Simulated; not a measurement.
Consider the redistribution: `Cl[BH][ZnH]` + `FC([SiH3])CCl` → `F[CH]([SiH3])[ZnH]` + `ClBCCl`.

Calculated with an electronic-structure code (gas phase, PBE0-D4/def2-TZVP geometries, no zero-point term in ΔE). CCSD(T)/CBS adds triple-zeta CCSD(T) − MP2 to the extrapolated MP2 energy (def2 sets, frozen cores). DFT in def2-TZVPP. Scalar relativity is left out up to krypton. Each species was taken in one conformer, which may not be the lowest.

`Cl[BH][ZnH]`:

```xyz
5

Cl    1.934   -0.666    0.814
B     0.784    0.109   -0.260
Zn   -1.252   -0.006    0.154
H     1.303    0.664   -1.185
H    -2.769   -0.101    0.476
```

`FC([SiH3])CCl`:

Z-matrix (Å, degrees):
```
C
Si 1 1.910
C 1 1.501 2 112.5
F 1 1.392 2 108.0 3 121.4
H 1 1.096 2 109.5 3 -122.2
H 2 1.487 1 108.6 3 63.8
H 2 1.485 1 109.4 3 -55.9
H 2 1.482 1 108.7 3 -176.5
Cl 3 1.785 1 112.6 2 -173.3
H 3 1.091 1 110.1 2 -54.0
H 3 1.090 1 110.9 2 67.0
```

`F[CH]([SiH3])[ZnH]`:

```xyz
9

F     0.354    1.799   -0.678
C     0.575    0.451   -0.309
Si   -0.445    0.018    1.208
Zn    0.179   -0.683   -1.878
H     1.640    0.357   -0.058
H    -1.899    0.093    0.902
H    -0.104   -1.392    1.553
H    -0.160    0.895    2.376
H    -0.141   -1.538   -3.118
```

`ClBCCl`:

Z-matrix (Å, degrees):
```
C
B 1 1.562
Cl 1 1.804 2 96.5
H 1 1.088 2 116.8 3 -113.5
H 1 1.088 2 115.9 3 112.7
Cl 2 1.743 1 120.2 3 98.7
H 2 1.190 1 121.6 3 -79.1
```

Is it downhill or uphill in electronic energy at CCSD(T)/CBS, and by how much? (Estimate.)

The program gave: Downhill: ΔE = -7.4 kcal/mol.

What do these levels give: r2SCAN-D4, PBE0-D4, B2PLYP, r2SCAN, PBE0, HF/def2-TZVPP, MP2/def2-TZVPP, SCS-MP2/def2-TZVPP, CCSD(T)/def2-TZVPP, HF/def2-QZVPP, SCS-MP2/def2-QZVPP, HF/CBS(def2)? (Estimate.)

The program gave: r2SCAN-D4 -8.7, PBE0-D4 -7.5, B2PLYP -8.2, r2SCAN -8.7, PBE0 -7.5, HF/def2-TZVPP -5.6, MP2/def2-TZVPP -8.7, SCS-MP2/def2-TZVPP -7.9, CCSD(T)/def2-TZVPP -7.5, HF/def2-QZVPP -5.6, SCS-MP2/def2-QZVPP -7.9, HF/CBS(def2) -5.6 kcal/mol.

Largest T1 diagnostic among the species: 0.015.

In def2-TZVPP, CCSD(T) changes the Hartree–Fock value by −1.8 kcal/mol (the triples alone add −0.4 kcal/mol) and MP2 changes it by −3.1 kcal/mol. From PBE to PBE0 (25 % exact exchange), in def2-TZVPP and without D4, ΔE moves by +0.8 kcal/mol.

Wall-clock times of runs on species here (5 to 11 atoms): PBE0-D4/def2-TZVPP single point (4 runs), 2.4 to 3.5 s each; r2SCAN-D4/def2-TZVPP single point (4 runs), 3.9 to 6 s each; MP2/def2-QZVPP single point (2 runs), 15 to 34 s each; PBE0-D4/def2-TZVP relaxation (4 runs), 13 to 33 s each; PBE0-D4/def2-TZVP vibrational analysis (3 runs), 56 s to 2.2 min each; CCSD(T)/def2-TZVPP single point (2 runs), 48 s to 3.2 min each. They ran on 2 to 4 threads of Arm Neoverse V1 or Arm Neoverse V2 (where recorded). Some hosts were shared with other jobs. The program was a development build.
